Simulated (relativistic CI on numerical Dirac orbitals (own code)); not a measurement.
A reference radial Dirac CI calculation of Pa+ gave the lowest total energy -27212.65889 Ha in 53 SCF steps, from this input:

```
atom Pa  Z=91  charge=1  electrons=90
nucleus A=231  rms_radius_fm=5.6995
hamiltonian dirac-coulomb  breit=on  qed=on  c_scale=1
orbitals kli  potential=per-configuration
slater_scale 1
correlation none
mixing on
grid step=0.0125 r_max=161.8
scf mixing=0.4 start=green max_iterations=150 tolerance=2e-08 node_fill=0.05
configurations
  [Rn] 5f2 7s2
  [Rn] 5f 6d2 7s
  [Rn] 5f 6d 7s2
end
```

One setting was then changed, and the output read:

```
SCF 1: [Rn] 5f2 7s2
 iter      energy (Ha)   residual   last orbital (Ha)
    1    -27240.708372   2.16e+00     -0.49769
    2    -27263.897490   8.99e-01     -0.40522
    3    -27266.225168   4.05e-01     -0.46605
    4    -27266.665416   1.06e-01     -0.52020
    5    -27266.676540   7.68e-02     -0.52749
    6    -27266.686831   6.50e-03     -0.55462
    7    -27266.686807   3.76e-03     -0.55807
    8    -27266.686779   1.77e-03     -0.56111
    9    -27266.686767   1.47e-03     -0.56161
   10    -27266.686665   1.12e-04     -0.56395
   11    -27266.686649   3.87e-05     -0.56399
   12    -27266.686638   1.14e-05     -0.56400
   13    -27266.686636   5.04e-06     -0.56400
   14    -27266.686637   4.35e-06     -0.56401
   15    -27266.686637   1.69e-06     -0.56401
   16    -27266.686637   3.94e-07     -0.56401
   17    -27266.686637   2.05e-07     -0.56401
   18    -27266.686637   2.46e-08     -0.56401
   19    -27266.686637   4.67e-09     -0.56401
SCF 2: [Rn] 5f 6d2 7s
 iter      energy (Ha)   residual   last orbital (Ha)
    1    -27241.839816   2.14e+00     -0.49769
    2    -27263.813503   9.08e-01     -0.40790
    3    -27266.305549   3.63e-01     -0.43405
    4    -27266.415801   3.11e-01     -0.45403
    5    -27266.662491   5.82e-02     -0.48424
    6    -27266.666647   7.98e-03     -0.47436
    7    -27266.669614   7.92e-03     -0.47607
    8    -27266.669203   3.40e-03     -0.47356
    9    -27266.669314   3.10e-03     -0.47282
   10    -27266.669299   2.39e-03     -0.47172
   11    -27266.669299   1.74e-03     -0.47066
   12    -27266.669297   6.76e-06     -0.46778
   13    -27266.669297   2.89e-06     -0.46778
   14    -27266.669297   6.66e-07     -0.46778
   15    -27266.669297   1.38e-07     -0.46778
   16    -27266.669297   3.26e-08     -0.46778
   17    -27266.669297   2.14e-08     -0.46778
   18    -27266.669297   2.01e-09     -0.46778
SCF 3: [Rn] 5f 6d 7s2
 iter      energy (Ha)   residual   last orbital (Ha)
    1    -27242.097355   2.14e+00     -0.49769
    2    -27263.808377   9.09e-01     -0.41673
    3    -27266.317751   3.64e-01     -0.45293
    4    -27266.673310   6.28e-02     -0.49595
    5    -27266.676581   4.50e-02     -0.49765
    6    -27266.679922   1.87e-03     -0.50197
    7    -27266.679983   1.27e-03     -0.50231
    8    -27266.680012   1.04e-03     -0.50242
    9    -27266.680044   4.44e-04     -0.50304
   10    -27266.680101   2.93e-05     -0.50305
   11    -27266.680101   9.90e-06     -0.50305
   12    -27266.680100   4.39e-06     -0.50305
   13    -27266.680100   6.78e-07     -0.50305
   14    -27266.680099   2.02e-07     -0.50305
   15    -27266.680099   3.56e-08     -0.50305
   16    -27266.680099   7.27e-09     -0.50305
orbital energies (Ha): 5d3/2 -3.9924  5d5/2 -3.7252  6s -2.1150  6p1/2 -1.4968  6p3/2 -1.1977  5f5/2 -0.5432  5f7/2 -0.5180  7s -0.5640
configuration averages (Ha): Dirac-Coulomb, Breit, QED
  5f2 7s2                     -27266.686637   36.061404   25.205053
  5f 7s 6d2                   -27266.669297   36.064229   25.205013
  5f 7s2 6d                   -27266.680099   36.064774   25.205815
levels: no., configuration, term, J, E (cm-1), weight
   1 5f 7s 6d2              5H*  3                0.0  0.84
   2 5f 7s 6d2              5I*  4             1092.6  0.41
   3 5f 7s 6d2              5I*  4             1613.7  0.45
   4 5f 7s 6d2              5I*  5             2944.7  0.63
   5 5f 7s 6d2              5H*  5             3466.1  0.63
   6 5f 7s2 6d              3H*  4             5167.6  0.50
   7 5f 7s 6d2              5I*  6             5259.5  0.86
   8 5f 7s 6d2              5D*  0             5318.3  0.78
   9 5f 7s 6d2              5D*  1             5835.0  0.73
  10 5f 7s 6d2              5H*  6             5963.2  0.88
  11 5f 7s 6d2              3G*  4             5987.7  0.37
  12 5f 7s 6d2              3G*  3             6351.0  0.47
  13 5f2 7s2                3H   4             6996.1  0.92
  14 5f 7s 6d2              5D*  2             7093.8  0.67
lowest total energy -27205.503475 Ha
end: converged
```

(1) Which setting was changed?
A. nuclear radius
B. SCF mixing
C. start potential
D. charge

Results:

(1) A. The nuclear radius 7.4094 fm.
